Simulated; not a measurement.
Species: Hs II. Configuration: [Rn] 5f14 6d5 7s2 (the NIST ground configuration). Method: scalar-relativistic Kohn-Sham, r2SCAN, spin-polarised, spherical densities, finite nucleus; open shells are filled with parallel spins first (spin-orbit coupling, left out, can overturn this in heavy ions); meta-GGA in the generalised Kohn-Sham scheme; Fermi nuclear charge, rms radius 5.97 fm (estimated from 0.836 A^(1/3) + 0.57 fm); hard spherical wall at 1.5 bohr; computed with a radial shooting solver on a logarithmic mesh with Libxc functionals.

Unscreened Slater integrals over Kohn-Sham orbitals (hartree). They are taken over the spin-up orbitals. Empty in this configuration: 6f.

F0(7s,7s): 0.97773
F0(7s,6d): 0.95897
G2(7s,6d): 0.17438
F0(7s,6p): 0.95253
G1(7s,6p): 0.12610
F0(7s,5f): 1.0554
G3(7s,5f): 0.14295
F0(7s,6f): 0.99240
G3(7s,6f): 0.20262
F0(6d,6d): 0.95277
F2(6d,6d): 0.49819
F4(6d,6d): 0.35653
F0(6d,6p): 0.94800
F2(6d,6p): 0.51026
G1(6d,6p): 0.60765
G3(6d,6p): 0.40297
F0(6d,5f): 1.0319
F2(6d,5f): 0.48090
F4(6d,5f): 0.30087
G1(6d,5f): 0.18093
G3(6d,5f): 0.19384
G5(6d,5f): 0.17070
F0(6d,6f): 0.97921
F2(6d,6f): 0.47582
F4(6d,6f): 0.32974
G1(6d,6f): 0.57742
G3(6d,6f): 0.36588
G5(6d,6f): 0.27803
F0(6p,6p): 0.94755
F2(6p,6p): 0.53495
F0(6p,5f): 1.0259
F2(6p,5f): 0.49974
G2(6p,5f): 0.25549
G4(6p,5f): 0.22003
F0(6p,6f): 0.96894
F2(6p,6f): 0.47584
G2(6p,6f): 0.36844
G4(6p,6f): 0.27156
F0(5f,5f): 1.1740
F2(5f,5f): 0.62570
F4(5f,5f): 0.42397
F6(5f,5f): 0.31719
F0(5f,6f): 1.0757
F2(5f,6f): 0.48811
F4(5f,6f): 0.30270
F6(5f,6f): 0.21564
G0(5f,6f): 0.13270
G2(5f,6f): 0.19548
G4(5f,6f): 0.18001
G6(5f,6f): 0.15562
F0(6f,6f): 1.0181
F2(6f,6f): 0.47738
F4(6f,6f): 0.32783
F6(6f,6f): 0.25630

Derived for the open shells (J is the average intra-shell exchange parameter used in DFT+U). 6d: Racah B = F2/49 - 5 F4/441 = 0.006125 hartree, C = 35 F4/441 = 0.02830 hartree, C/B = 4.62, F4/F2 = 0.716, J = (F2 + F4)/14 = 0.06105 hartree.

Time and hardware: the calculation behind this took 0.32 s of wall time on one thread (processor not recorded).
